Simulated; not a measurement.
Computed with an electronic-structure code on PBE0-D4/def2-TZVP structures; ΔE is electronic, products minus reactants. CBS: MP2 limit from def2 TZ/QZ plus the TZ coupled-cluster correction, frozen cores. This one scheme is used for every species. Functionals use def2-TZVPP. Each species was taken in one conformer, which may not be the lowest.

Reaction (substitution at a C–Al bond): `[CH3][AlH][CH2][SiH2]F` + H–F → `FC[SiH2]F` + `[CH3][AlH2]`

```
             level  ΔE (kcal/mol)  difference from CCSD(T)/CBS
           PBE0-D4           33.5                         -1.8
           ωB97X-V           30.4                         -4.9
            B2PLYP           31.4                         -3.9
               PBE           30.8                         -4.5
            r2SCAN           32.5                         -2.8
     HF/def2-TZVPP           26.3                         -9.0
    MP2/def2-TZVPP           37.4                          2.1
CCSD(T)/def2-TZVPP           34.1                         -1.2
     HF/def2-QZVPP           26.3                         -9.0
      HF/CBS(def2)           26.3                         -9.0
       CCSD(T)/CBS           35.3                            0
```

Largest T1 diagnostic among the species: 0.011.

In def2-TZVPP, CCSD(T) changes the Hartree–Fock value by +7.8 kcal/mol (the triples alone add +0.9 kcal/mol) and MP2 changes it by +11.1 kcal/mol. The D4 term adds +2.1 kcal/mol with B3LYP and +1.2 kcal/mol with PBE0; it sums over pairs of atoms, weighted by their polarisabilities, and B3LYP, whose exchange is more repulsive, gets the larger term. From PBE to PBE0 (25 % exact exchange), in def2-TZVPP and without D4, ΔE moves by +1.4 kcal/mol.

B3LYP here is the variant with VWN-RPA as its local correlation; programs differ in this.

CCSD(T)/CBS has its own doubt, a few kJ/mol and more with outer-core shells, so smaller differences from it don't rank the levels.

Wall-clock times of runs on species here (2 to 13 atoms): PBE0-D4/def2-TZVPP single point (4 runs), 0.15 to 4.2 s each on 2 to 4 threads; PBE0-D4/def2-TZVP relaxation (4 runs), 0.76 to 76 s each on 2 to 4 threads; PBE0-D4/def2-TZVP vibrational analysis (3 runs), 1.2 s to 1.7 min each on 2 threads; CCSD(T)/def2-QZVPP single point (2 runs), 0.75 s to 6.2 min each on 2 threads. The processor was Arm Neoverse V1 (where recorded). Some hosts were shared, and the program was a development build.
